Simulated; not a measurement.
Species: Np2+. Configuration: [Rn] 5f5 (the NIST ground configuration). Calculated with a radial shooting solver on a logarithmic mesh with Libxc functionals: Dirac Kohn-Sham, exchange-only LDA, spin-unpolarised, spherical densities, finite nucleus; open shells fill j = l - 1/2 first; Fermi nuclear charge, rms radius 5.7436 fm.

Normalised radial functions P(r) = r R(r) (large component), r in bohr:

| r | 5f7/2 |
|---|---|
| 0.001315 | 0.0000 |
| 0.001768 | 0.0000 |
| 0.002377 | 0.0000 |
| 0.003195 | 0.0000 |
| 0.004296 | 0.0000 |
| 0.005776 | 0.0000 |
| 0.007765 | 0.0000 |
| 0.01044 | 0.0001 |
| 0.01404 | 0.0004 |
| 0.01887 | 0.0010 |
| 0.02537 | 0.0029 |
| 0.03411 | 0.0078 |
| 0.04586 | 0.0197 |
| 0.06166 | 0.0462 |
| 0.0829 | 0.0988 |
| 0.1115 | 0.1874 |
| 0.1499 | 0.3045 |
| 0.2015 | 0.4030 |
| 0.2709 | 0.3935 |
| 0.3642 | 0.1977 |
| 0.4896 | -0.1696 |
| 0.6583 | -0.5689 |
| 0.8851 | -0.8183 |
| 1.19 | -0.8386 |
| 1.6 | -0.6907 |
| 2.151 | -0.4836 |
| 2.892 | -0.2917 |
| 3.888 | -0.1460 |
| 5.227 | -0.0561 |

5f7/2 (empty): eigenvalue -12.309 eV, 1 radial node at r = 0.432 bohr, <r> = 1.52 bohr, 90 % of the charge inside 2.54 bohr.

The calculation behind this took 0.21 s on one thread (processor not recorded).
